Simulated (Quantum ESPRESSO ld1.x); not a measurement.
Species: the californium ion Cf2+. Configuration: [Rn] 5f10. Calculated with ld1.x of Quantum ESPRESSO 7.5: scalar-relativistic Kohn-Sham, LDA (Slater exchange, Perdew-Wang correlation), spin-polarised, spherical densities, point nucleus, Perdew-Zunger self-interaction correction; open shells are filled with parallel spins first.

Normalised radial functions P(r) = r R(r), r in bohr:

| r | 5d up | 5d down |
|---|---|---|
| 0.0007952 | 0.0000 | 0.0000 |
| 0.001235 | 0.0001 | 0.0001 |
| 0.001917 | 0.0002 | 0.0002 |
| 0.002977 | 0.0007 | 0.0007 |
| 0.004622 | 0.0021 | 0.0021 |
| 0.007234 | 0.0066 | 0.0066 |
| 0.01123 | 0.0199 | 0.0199 |
| 0.01744 | 0.0564 | 0.0565 |
| 0.02708 | 0.1447 | 0.1451 |
| 0.04205 | 0.3141 | 0.3148 |
| 0.06529 | 0.5103 | 0.5115 |
| 0.1014 | 0.4519 | 0.4529 |
| 0.1574 | -0.1704 | -0.1710 |
| 0.2444 | -0.7591 | -0.7607 |
| 0.3795 | -0.0518 | -0.0506 |
| 0.5939 | 1.2017 | 1.2044 |
| 0.9222 | 1.0750 | 1.0728 |
| 1.432 | 0.3302 | 0.3298 |
| 2.223 | 0.0339 | 0.0343 |
| 3.452 | 0.0008 | 0.0008 |
| 5.36 | 0.0000 | 0.0000 |

5d up: eigenvalue -152.91 eV, 2 radial nodes at r = 0.143, 0.386 bohr, <r> = 0.775 bohr, 90 % of the charge inside 1.13 bohr. 5d down: eigenvalue -150.70 eV, 2 radial nodes at r = 0.143, 0.386 bohr, <r> = 0.774 bohr, 90 % of the charge inside 1.13 bohr.

The run behind this took 6.3 s (wall time) on one thread (processor not recorded).
